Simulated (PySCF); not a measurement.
**Highest orbital energy against ionisation energy along group 16**

Calculated with PySCF 2.14, no spin-orbit coupling. Each cell gives −ε(HOMO) / ΔSCF in eV; NIST values include spin-orbit coupling, (s) semi-empirical, (t) theoretical.

```
                          species              UHF              LDA              PBE             PBE0           r2SCAN  NIST (lowest levels)
 O⁺ (ANO-RCC-VTZP, spin-free X2C)  36.225 / 34.586  26.433 / 35.587  26.371 / 35.288  28.990 / 35.325  27.318 / 35.499                35.121
 S⁺ (ANO-RCC-VTZP, spin-free X2C)  23.457 / 22.723  17.872 / 23.389  17.914 / 23.313  19.486 / 23.383  18.467 / 23.510                23.338
Se⁺ (ANO-RCC-VTZP, spin-free X2C)  21.436 / 20.856  16.441 / 21.474  16.409 / 21.309  17.857 / 21.406  16.928 / 21.590         21.196 ± 0.01
Te⁺ (ANO-RCC-VTZP, spin-free X2C)  18.890 / 18.435  14.653 / 19.011  14.590 / 18.817  15.859 / 18.930  15.043 / 19.070            18.6 ± 0.4
Po⁺ (ANO-RCC-VTZP, spin-free X2C)  17.935 / 17.506  13.934 / 18.084  13.833 / 17.867  15.042 / 17.975  14.273 / 18.093        19.3 ± 1.7 (s)
```

Problem. How far is −ε(HOMO) from ΔSCF on average for each method, and why?

Solution. UHF 0.77 eV; LDA -5.64 eV; PBE -5.50 eV; PBE0 -3.96 eV; r2SCAN -5.15 eV. Hartree-Fock orbital energies lack relaxation and so exceed the ΔSCF value; semilocal functionals have convex E(N) from self-interaction, so their HOMO lies far too high; exact exchange moves hybrids part of the way back.
